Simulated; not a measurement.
Spin states of InH, started from a rough parent molecule geometry. Each multiplicity (1, 3) was relaxed separately from this start (or a copy with other small noise):

```xyz
2

In     0.5369     0.1836    -0.7836
H     -0.5369    -0.1836     0.7836
```

Charge 0. Energies are electronic, without zero-point terms. Runs at multiplicity 5 are not shown (unconverged, doubtful or too high), so this orders the listed states alone. The multiplicity alone is fixed; the spatial state is the one that the search reached.

**Question.** Which multiplicity is lowest with r2SCANh/def2-TZVP with def2 ECPs (unrestricted), and by how much?

**Answer.** Singlet < triplet. The singlet lies lowest; the triplet follows 43.1 kcal/mol above it.

```
state    ΔE (kcal/mol)  <S²>  point group     bonding  Hessian
-------  -------------  ----  -----------  ----------  -------
singlet            0.0  0.00          C∞v  same bonds  minimum
triplet           43.1  2.01          C∞v  same bonds  minimum
```

- singlet: Bonds (Å): In1–H2 1.843.
- triplet: Bonds (Å): In1–H2 1.767.

Spin–orbit coupling is left out, which matters for heavy atoms.
